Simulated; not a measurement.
The numbers below are computed, except where a source is named.
Md4+, configuration [Rn] 5f10.5 7s0.5 (fractional occupations, a model configuration). Code: a radial shooting solver on a logarithmic mesh with Libxc functionals. Model: Dirac Kohn-Sham, PBEsol, spin-unpolarised, spherical densities, finite nucleus; open shells fill j = l - 1/2 first; Fermi nuclear charge, rms radius 5.89 fm (estimated from 0.836 A^(1/3) + 0.57 fm).

X-ray form factor f0, the Fourier transform of the density (f0(0) = 97):

sin(theta)/lambda (1/angstrom)  f0 (electrons)
0.05                                    96.155
0.1                                     93.768
0.15                                    90.216
0.2                                     85.950
0.25                                    81.372
0.3                                     76.785
0.4                                     68.293
0.5                                     61.150
0.6                                     55.292
0.8                                     46.332
1                                       39.722
1.25                                    33.430
1.5                                     28.403
2                                       20.772

The run behind this needed 0.23 s (wall time) on one thread (processor not recorded).
